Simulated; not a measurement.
C2H6LiN (`[Li][N](C)C`). Charge 0, multiplicity 1.

```
atom   x (Å)   y (Å)   z (Å)
 Li1   2.208  -0.479   0.733
  N2   0.593  -0.129   0.197
  C3   0.054  -0.462  -1.088
  C4  -0.411   0.540   0.970
  H5   0.793  -0.979  -1.715
  H6  -0.830  -1.128  -1.029
  H7  -0.281   0.425  -1.662
  H8  -0.039   0.813   1.966
  H9  -1.319  -0.077   1.130
 H10  -0.769   1.477   0.498
```

Problem. What are the harmonic wavenumbers in cm⁻¹ at PBE0-D4/def2-TZVP (finite differences of forces, unscaled)? (Estimate.)

Solution. The program gave: 121, 202, 278, 304, 395, 727, 1017, 1088, 1104, 1153, 1210, 1265, 1428, 1454, 1455, 1456, 1494, 1508, 2875, 2881, 2889, 2896, 3023, 3026.

Problem. Is this a minimum?

Solution. Yes, all 24 modes are real.

Problem. Give the ideal-gas thermochemistry at 298.15 K and 1 bar (rigid rotor, harmonic oscillator; point group C2v, symmetry number 2).

Solution. Zero-point energy 210.8 kJ/mol; H(298) − E = 227.8 kJ/mol; entropy 292.7 J/(mol·K), of which translation 157.9, rotation 93.7, vibration 41.1; G(298) − E = 140.6 kJ/mol.

Wall-clock times of runs on this molecule (10 atoms): PBE0-D4/def2-TZVP relaxation, 9.5 s; PBE0-D4/def2-TZVP vibrational analysis, 63 s. They ran on 2 threads (processor not recorded). The program was a development build.
